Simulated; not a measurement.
The gradient vanishes at this geometry of [Ge(OH)3]+.

```xyz
7

Ge    -0.1576     0.0000    -0.0554
O      1.5437     0.0000    -0.1009
H      2.0790     0.0000     0.7106
O     -1.1042     1.4009    -0.1390
H     -0.6283     2.2513    -0.1383
O     -1.1042    -1.4009    -0.1390
H     -0.6283    -2.2513    -0.1383
```
Charge +1, spin multiplicity 1.

Is this stationary point a minimum or a saddle point for frozen-core MP2/def2-TZVP, restricted? Give the evidence from the Hessian.

First-order saddle, 362i cm⁻¹. Modes (cm⁻¹): 362i, 219, 230, 232, 377, 454, 712, 800, 837, 900, 937, 943, 3729, 3733, 3761. The lowest imaginary mode moves mainly H3. Stepping along it and relaxing lowers the energy by 0.148 eV: the bonds are kept, in a shape that is trigonal planar (that point against this one: another conformation, H–O–Ge–O torsions 0/180° against 5/94/177°), and the point group is then Cs (minimum). Another start of this set ends 0.094 eV lower than the final point (trigonal planar; that end against this one: sorted bond angles differing by up to 9°; C3h).
